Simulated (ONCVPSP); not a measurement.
# LDA (Perdew-Zunger) ONCV dataset for Pm (Z = 61), scalar-relativistic all-electron reference.

```json
{
 "Element": "promethium",
 "Generator": "ONCVPSP 4.0.1",
 "Type": "optimised norm-conserving Vanderbilt (ONCV)",
 "Functional": "LDA (Perdew-Zunger)",
 "Relativity": "scalar-relativistic",
 "Frozen core": "[Kr] 4d10 4f4",
 "Valence charge": "11",
 "Reference configuration": "5s2 5p6 5d1 6s2",
 "Partial waves": "5s+6s: rc 2.30 bohr, ncon 4, nbas 8, qcut 4.4 1/bohr, 2 projectors; 5p: rc 2.35 bohr, ncon 5, nbas 8, qcut 5.1 1/bohr, 3 projectors, debl 3.5 Ha; 5d: rc 3.15 bohr, ncon 4, nbas 9, qcut 5.7 1/bohr, 1 projector",
 "Local potential": "polynomial inside 2.15 bohr (lpopt 3, dvloc0 1 Ha)",
 "Core correction": "Teter function, fcfact 3.25, rcfact 1.05"
}
```

Question: Does the generator finish with these settings?

Answer: Yes, a potential is produced and its reference levels are reproduced.

Question: Estimate the cutoffs (Ha) at which the residual kinetic energy of the hardest occupied pseudo-wave falls to 1 and 0.1 mHa per electron.

Answer: 9.7 Ha and 15 Ha. The cutoffs count occupied waves only; projector 3 of the p channel, the hardest unoccupied one, needs 31 Ha at the loose tolerance.

Question: Does the potential have ghost states?

Answer: No bound ghost flagged; no localised positive-energy state flagged.

Question: Which valence shell sets the plane-wave cutoff?

Answer: 5p: 10 Ha for 1 mHa per electron, against 8 Ha for 5d.

Question: Tests: 5s2 5p6 5d1 6s1; 5s2 5p6 5d1 6s0; 5s2 5p6 5d0 6s0; 5s2 5p6 5d1.5 6s1.5. Which has the largest error in its energy relative to the reference configuration, and how large is it?

Answer: 5s2 5p6 5d0 6s0, with -47 meV (all-electron minus pseudo) on +38.24 eV.

The ONCVPSP run behind this took 5.4 s of wall time on one thread (processor not recorded).
